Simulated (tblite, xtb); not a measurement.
C₂H₆Al₂F₄, singlet, geometry from GFN2-xTB (such geometries of metal compounds can be far from the true shape). Base run: GFN1-xTB (xtb).

Input for xtb:
```
$ xtb mol.xyz --gfn 1 --json

# file mol.xyz
14

Al     1.25537555    -0.04520550     0.01841484
Al    -1.25542875     0.04521618     0.01430249
C     -0.08384632     1.75854606    -0.19075182
H      0.88234424     2.03687963     0.27891306
H     -0.80184652     2.46316570     0.25456678
H     -0.00085581     2.03168938    -1.24984540
F      1.95803689     0.04930675     1.50313152
F      2.19298523     0.17648401    -1.31401683
C      0.08446437    -1.75867018    -0.18932952
H     -0.88324881    -2.03669797     0.27737232
H      0.80101176    -2.46299805     0.25878191
H      0.00491839    -2.03250526    -1.24850878
F     -1.96291507    -0.04832707     1.49678753
F     -2.18870037    -0.17734453    -1.32102635
```

Programs used: tblite, xtb; a row that names a program was run with it.

Variants of this job, named by their change:

| change | ΔE vs base (kcal/mol) | HOMO-LUMO gap (eV) | dipole (D) | G_solv (kcal/mol) | SCF cycles |
|---|---|---|---|---|---|
| base | 0.000 | 4.24 | 0.63 | - | 9 |
| program = tblite; method = gfn1; option = --grad | 0.000 | - | - | - | - |
| program = tblite; method = gfn1; option = --spin-polarized | 0.000 | - | - | - | - |
| etemp = 5000 | -0.360 | 4.25 | 0.63 | - | 9 |
| gbsa = chcl3 | ___ | ___ | 0.70 | ___ | 9 |
| alpb = acetone | ___ | ___ | 0.70 | ___ | 8 |
| alpb = toluene | -5.26 | 4.19 | 0.66 | -5.37 | 9 |

Problem. Fill in the missing entries.

Solution. 
- gbsa = chcl3, ΔE vs base (kcal/mol): -8.26
- gbsa = chcl3, HOMO-LUMO gap (eV): 4.14
- gbsa = chcl3, G_solv (kcal/mol): -8.73
- alpb = acetone, ΔE vs base (kcal/mol): -7.40
- alpb = acetone, HOMO-LUMO gap (eV): 4.17
- alpb = acetone, G_solv (kcal/mol): -7.90

ALPB and GBSA are two models with their own fitted parameters for each solvent, which aren't always the measured dielectric constant.
